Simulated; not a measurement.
Relaxation path of [Cl4HSi2]+ (intended: bonds 4 Cl–Si, 1 H–Si, 1 Si–Si) (bond Si3-Cl4 stretched by 0.9 A). Level of theory: B3LYP (VWN5)/def2-TZVP, restricted.

```xyz
7

Cl     2.6195    -1.2609    -0.3606
Si     1.3196     0.1843    -0.4231
Si    -1.0372    -0.0097     0.1056
Cl    -1.1967    -0.8460     2.8775
Cl    -1.7965    -1.3561    -1.1640
Cl    -1.7898     1.8161    -0.1976
H      1.8812     1.4725    -0.8379
```
Charge +1, spin multiplicity 1.

Energy above the end point at the optimiser's evaluations (trial steps that it rejected included):

(evaluation, kcal/mol): (1, 60.77); (2, 41.13); (4, 3.10); (5, 1.45); (7, 0.76); (8, 0.42); (10, 0.33); (11, 0.32); (13, 0.32); (14, 0.32); (15, 0.32); (17, 0.31); (18, 0.30); (20, 0.27); (21, 0.23); (23, 0.16); (24, 0.10); (26, 0.04); (27, 0.03); (29, 0.02); (30, 0.02); (31, 0.01); (33, 0.00); (34, 0.00); (36, 0.00); (37, 0.00); (39, 0.00); (40, 0.00); (42, 0.00); (43, 0.00)

Distances along the way (Å):

| evaluation | Si3–Cl4 | Cl1–Si2 | Si2–Si3 |
|---|---|---|---|
| 1 | 2.90 | 1.94 | 2.42 |
| 9 | 2.01 | 1.99 | 2.40 |
| 17 | 2.01 | 1.98 | 2.40 |
| 26 | 2.01 | 1.98 | 2.38 |
| 34 | 2.01 | 1.98 | 2.39 |
| 43 | 2.01 | 1.98 | 2.39 |

Outcome: the intended bonds are there; very flat minimum (lowest mode 6 cm⁻¹; its symmetry is not resolved: C1 as it ended, close to Cs).
